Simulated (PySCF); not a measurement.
## From orbital energies to the Hartree-Fock energy

System: hydrogen isocyanide (CHN), singlet, geometry from GFN2-xTB. Level: HF/6-31G** (PySCF). Sums are taken with unrounded values, so a last digit can differ.

Occupied orbital energies (Eh, each doubly occupied): -15.60382, -11.28736, -1.26170, -0.86780, -0.51438, -0.51438, -0.47867. One-electron energy -173.40615 Eh, nuclear repulsion 24.37226 Eh.

Task: Work out the total energy, and say why twice the sum of orbital energies isn't the electronic energy.

Result: Twice the sum of the occupied levels is -61.05621 Eh. It holds the one-electron energy once and the electron-electron energy twice, since each pair is counted from both sides: 2Σε = E1 + 2 E2. So E2 = (-61.05621 - (-173.40615))/2 = 56.17497 Eh, and E = E1 + E2 + E_nuc = -92.85892 Eh. PySCF's converged energy is -92.85892 Eh.
